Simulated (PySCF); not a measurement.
**SMILES CO[SiH]([SeH])[SeH], CH₆OSe₂Si: coupling constants with relativity**

Geometry:
```tsv
atom	x (Å)	y (Å)	z (Å)
C1	1.617	-0.873	-0.160
O2	0.738	0.030	-0.777
Si3	-0.577	0.725	-0.054
Se4	-2.031	-0.797	0.829
Se5	-1.574	1.778	-1.792
H6	2.173	-0.403	0.671
H7	1.081	-1.755	0.234
H8	2.346	-1.216	-0.909
H9	-0.154	1.631	1.056
H10	-1.471	-0.655	2.184
H11	-2.679	2.235	-0.933
```

Method: indirect couplings at PBE0/pcJ-1 (dyall-v2z on Se, pcJ-1 with s functions decontracted on Si), gas phase, finite nuclei, structure from PBE0-D3(BJ)/def2-SVP; PySCF 2.14.0.

Non-relativistic values:
| coupling | atoms | J (Hz) |
| --- | --- | --- |
| 1J(77Se,29Si) | Se4 – Si3 | 157.1 |
| 1J(77Se,1H) | Se4 – H10 | -15.4 |
| 2J(77Se,17O) | Se4 – O2 | -3.8 |
| 2J(77Se,77Se) | Se4 – Se5 | -15.4 |
| 2J(77Se,1H) | Se4 – H9 | 1.2 |
| 3J(77Se,13C) | Se4 – C1 | 0.7 |

What do two-component X2C with spin–orbit coupling give?

## Answers


```json
{"coupling": "1J(77Se,29Si)", "atoms": "Se4 – Si3", "with spin–orbit (Hz)": "182.6"}
{"coupling": "1J(77Se,1H)", "atoms": "Se4 – H10", "with spin–orbit (Hz)": "-54.5"}
{"coupling": "2J(77Se,17O)", "atoms": "Se4 – O2", "with spin–orbit (Hz)": "-3.5"}
{"coupling": "2J(77Se,77Se)", "atoms": "Se4 – Se5", "with spin–orbit (Hz)": "-25.0"}
{"coupling": "2J(77Se,1H)", "atoms": "Se4 – H9", "with spin–orbit (Hz)": "-2.7"}
{"coupling": "3J(77Se,13C)", "atoms": "Se4 – C1", "with spin–orbit (Hz)": "0.5"}
```

The largest listed coupling, 1J(77Se,29Si), ends at 1.16 times its non-relativistic value. Couplings to Si carry a basis uncertainty of about 7 % in this double-zeta set.

Cost: of two timed runs behind this (inputs of 11 atoms), the shorter took 3.5 min of wall time and the longer 5 min, on one thread of Arm Neoverse V1. The hosts were shared, so the times are rough.
